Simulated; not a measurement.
Results of a calculation; reference values are marked as such.
Question: Valence configurations of No I (all share [Rn]). Level of theory: scalar-relativistic Kohn-Sham, PBEsol, spin-unpolarised, spherical densities, finite nucleus; Fermi nuclear charge, rms radius 5.9 fm (estimated from 0.836 A^(1/3) + 0.57 fm) (a radial shooting solver on a logarithmic mesh with Libxc functionals). Order these by energy: 5f12 6d2 7s2; 5f14 7p2; 5f14 7s2; 5f14 7s1 7p1; 5f13 7s2 7p1; 5f14 6d2; 5f13.5 6d0.5 7s2; 5f14 7s1.5 7p0.5; 5f14 6d1 7s1; 5f12.5 6d1.5 7s2.

Answer: From the lowest, in eV above it: 5f14 7s2 0.000; 5f14 7s1.5 7p0.5 1.731; 5f13.5 6d0.5 7s2 3.350; 5f14 7s1 7p1 3.548; 5f14 6d1 7s1 3.855; 5f14 7p2 7.426; 5f14 6d2 7.686; 5f13 7s2 7p1 8.490; 5f12.5 6d1.5 7s2 13.061; 5f12 6d2 7s2 19.380. NIST lists [Rn] 5f14 7s2 as the ground configuration; this level of theory agrees among the configurations tried. The energies are those of spherical spin-averaged densities, not of single terms.

Cost: 10 timed runs behind this took 0.24 to 0.3 s of wall time each (median 0.25 s), on one thread (processor not recorded).
